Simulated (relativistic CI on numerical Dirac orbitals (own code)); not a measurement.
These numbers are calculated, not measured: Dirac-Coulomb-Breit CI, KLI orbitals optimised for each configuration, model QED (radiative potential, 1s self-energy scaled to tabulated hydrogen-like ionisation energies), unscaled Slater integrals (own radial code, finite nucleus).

CI space (outside the closed core [Ar] 3d10): 4s2 4p6 4d10, 4s2 4p6 4d9 4f, 4s2 4p5 4d10 4f, 4s 4p6 4d10 4f, 4s2 4p6 4d9 5s, 4s2 4p6 4d9 5p, 4s2 4p6 4d9 5d, 4s2 4p5 4d10 5s, 4s2 4p6 4d9 5f, 4s2 4p5 4d10 5p, 4s2 4p6 4d9 5g, 4s2 4p6 4d9 6s, 4s2 4p5 4d10 5d, 4s 4p6 4d10 5s, 4s2 4p6 4d9 6p, 4s2 4p5 4d10 5f, 4s2 4p6 4d9 6d, 4p6 4d10 4f2, 4p6 4d9 4f3, 4p5 4d10 4f3, 4p6 4d9 4f2 5s, 4p6 4d9 4f2 5p, 4p6 4d9 4f2 5d. Double excitations out of closed p, d and f shells are left out; levels of such configurations are missing from the list, as are those of other unlisted configurations, and high levels can miss mixing partners. These lack a partner that the ground configuration has and come out too high: 4s2 4p5 4d10 5s, 4s2 4p6 4d9 5f, 4s2 4p5 4d10 5p, 4s2 4p6 4d9 5g, 4s2 4p6 4d9 6s.

At this charge energies of transitions that change n are usually good to better than 1 %, and those within a shell (Δn = 0) to a few per cent.

Outline of the computed level scheme of Fm LV. Lowest level of each configuration: 4s2 4p6 4d10 1S_0 at 0.00 eV; 4s2 4p6 4d9 4f 3P°_0 at 317.65 eV; 4s2 4p5 4d10 4f 3D_1 at 708.62 eV; 4s2 4p6 4d9 5s 3D_3 at 953.39 eV; 4s2 4p6 4d9 5p 3P°_2 at 1042.98 eV.

Some strong electric-dipole decays among the lowest 45 levels: 4s2 4p5 4d10 4f 3G_3 → 4s2 4p6 4d9 4f 3H°_4 (1.3e+13 s⁻¹); 4s2 4p6 4d9 5p 1P°_1 → 4s2 4p6 4d10 1S_0 (1.3e+13 s⁻¹); 4s2 4p5 4d10 4f 3G_4 → 4s2 4p6 4d9 4f 3H°_5 (1.3e+13 s⁻¹); 4s2 4p6 4d9 4f 1P°_1 → 4s2 4p6 4d10 1S_0 (1.1e+13 s⁻¹); 4s2 4p6 4d9 5p 3D°_1 → 4s2 4p6 4d10 1S_0 (9.8e+12 s⁻¹); 4s2 4p5 4d10 4f 3F_2 → 4s2 4p6 4d9 4f 3F°_2 (7.9e+12 s⁻¹); 4s2 4p5 4d10 4f 3D_3 → 4s2 4p6 4d9 4f 3F°_3 (7.2e+12 s⁻¹); 4s2 4p5 4d10 4f 3D_3 → 4s2 4p6 4d9 4f 3P°_2 (6.8e+12 s⁻¹).

LS names give the leading component of a level, which can be under half, so a name can repeat, a term be missing and a line seem to break the LS rules.

Timing: the calculation behind this needed 4.9 s (wall time) on one thread of AMD EPYC 7R43 (Zen 3). The host was shared with other jobs, which can slow a run.
